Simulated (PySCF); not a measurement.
An unknown is described by computed data only.

Elements present: C and H. Monoisotopic mass: 112.1252 u.

- Dipole: 0.10 D [PBE0/def2-SVPD]
- Triplet: lowest triplet excitation (Tamm–Dancoff): 7.85 eV [TDA PBE0/def2-SVPD]
- Valence photoelectron: vertical ionisation energy: 9.96 eV [ΔSCF PBE0/def2-SVPD]
- Rotational structure: rotational constants A, B, C: 2.635, 1.905, 1.205 GHz [PBE0-D3(BJ)/def2-SVP]
- UV, strongest line: among the 10 lowest singlet transitions: S8 at 8.49 eV (146 nm, f = 0.088) [TDDFT PBE0/def2-SVPD]
- 1H NMR: chemical shifts (computed TMS as zero) by class: 1.72 (2 H), 1.58 (2 H), 1.32 (2 H), 0.94 (6 H), 0.90 (2 H), 0.71 (2 H) ppm [GIAO KT2/pcSseg-1]
- 13C NMR: chemical shifts (computed TMS as zero) by class: 43.4 (2 C), 39.5 (2 C), 31.3 (2 C), 22.2 (2 C) ppm [GIAO KT2/pcSseg-1]

Gas-phase values; electronic properties from PySCF, density fitting. Levels stand in brackets. Geometry: PBE0-D3(BJ)/def2-SVP, one conformer, isolated molecule. NMR classes are plain means over equivalent atoms (diastereotopic ones count apart unless rotation or inversion swaps them), as if these changed places fast.

**Question.** Which formula fits the mass and the elements?

**Answer.** C8H16 (calculated 112.1252). No other formula that holds each of these elements comes within 0.0003 u with a fitting electron parity and a possible valence count.

**Question.** What is the compound? Reason from the data.

**Answer.** Numbering: `[CH3:1][C@@H:2]1[CH2:3][CH2:4][CH2:5][CH2:6][C@H:7]1[CH3:8]`. Its formula, C8H16, gives 1 degree of unsaturation: 1 ring and 0 π bonds in the structure found. 8 carbons fall into 4 classes; from least to most shielded: sp3 CH carbon [C2/C7] (43.4 ppm, 2 C), ring CH2 carbon [C3/C6] (39.5 ppm, 2 C), ring CH2 carbon [C4/C5] (31.3 ppm, 2 C), methyl carbon [C1/C8] (22.2 ppm, 2 C). Hydrogen classes from least to most shielded: 2 H on 2 ring CH2 carbons, C4/C5 (1.72 ppm), 2 H on 2 ring CH2 carbons, C3/C6 (1.58 ppm), 2 H on 2 ring CH2 carbons, C4/C5 (1.32 ppm), 6 H on 2 methyl carbons, C1/C8 (0.94 ppm, a mean of values up to 1.0 ppm apart in this geometry), 2 H on 2 ring CH2 carbons, C3/C6 (0.90 ppm), 2 H on 2 sp3 CH carbons, C2/C7 (0.71 ppm). The first electron is taken from the HOMO, whose largest Löwdin shares are 0.16 on each of 2 atoms of one kind (sp3 CH carbon) and 0.10 on each of 2 atoms of one kind (ring CH2 carbon). The optimised geometry has point group C2 and is an asymmetric top. Structure: `[C@H]1(C)[C@H](C)CCCC1` (trans-1,2-dimethylcyclohexane). Computed isomers that give other values at the same levels: `C=C(C)CC(C)(C)C` (rotational constant A: 2.996 GHz; this holds for the one conformer computed); `C=CCCCCCC` (rotational constant A: 9.863 GHz; this holds for the one conformer computed); `CC(C)=C(C)C(C)C` (rotational constant A: 2.791 GHz; this holds for the one conformer computed). The assignments are read from this structure; whether some other isomer fits the data as well wasn't checked. The mirror image fits equally.

Wall time of the runs with 24 atoms in the input: KT2/pcSseg-1 NMR shielding, 53 s; PBE0-D3(BJ)/def2-SVP geometry optimisation (4 runs), 63 s to 4.4 min each; TDDFT PBE0/def2-SVPD, 6 min. They ran on one thread (processor not recorded). The times give a sense of scale, and aren't a controlled comparison.
